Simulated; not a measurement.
Dispersion coefficients C6 (hartree bohr^6) between ground-configuration atoms and ions, from the Casimir-Polder integral (3/pi) of alpha_A(iw) alpha_B(iw). All-electron calculation, scalar-relativistic Kohn-Sham, LDA (Slater exchange, Perdew-Wang correlation), spin-unpolarised, spherical densities, finite nucleus; Fermi nuclear charge, rms radius of each element as measured or else 0.836 A^(1/3) + 0.57 fm. Program: a radial shooting solver on a logarithmic mesh with Libxc functionals. Response by self-consistent Sternheimer equations with the Hartree and adiabatic LDA kernel, the relativistic mass of each level held fixed and spin-orbit coupling left out. For heavy and open-shell atoms this level of theory can miss by tens of per cent.

| C6 | Tc+ | Kr | Pb | Rh+ | Ta2+ | Sm3+ |
|---|---|---|---|---|---|---|
| Tc+ | 256.3 |  |  |  |  |  |
| Kr | 184.3 | 140.9 |  |  |  |  |
| Pb | 455.0 | 317.5 | 819.9 |  |  |  |
| Rh+ | 145.9 | 112.0 | 250.3 | 90.08 |  |  |
| Ta2+ | 144.4 | 109.6 | 249.1 | 88.22 | 86.67 |  |
| Sm3+ | 84.14 | 67.80 | 140.2 | 55.75 | 54.38 | 36.85 |

Static polarisabilities (bohr^3): Tc+ ([Kr] 4d5 5s1) 34.29, Kr ([Kr]) 18.08, Pb ([Hg] 6p2) 71.14, Rh+ ([Kr] 4d8) 14.29, Ta2+ ([Xe] 4f14 5d3) 15.19, Sm3+ ([Xe] 4f5) 6.454. The combination rule 2 Ca Cb / ((alpha_b/alpha_a) Ca + (alpha_a/alpha_b) Cb) gives 88.08 for Ta2+-Rh+, against 88.22 from the integral.

Timing: 6 timed runs behind this needed 1.1 to 2.1 s of wall time each (median 1.5 s), on one thread (processor not recorded).
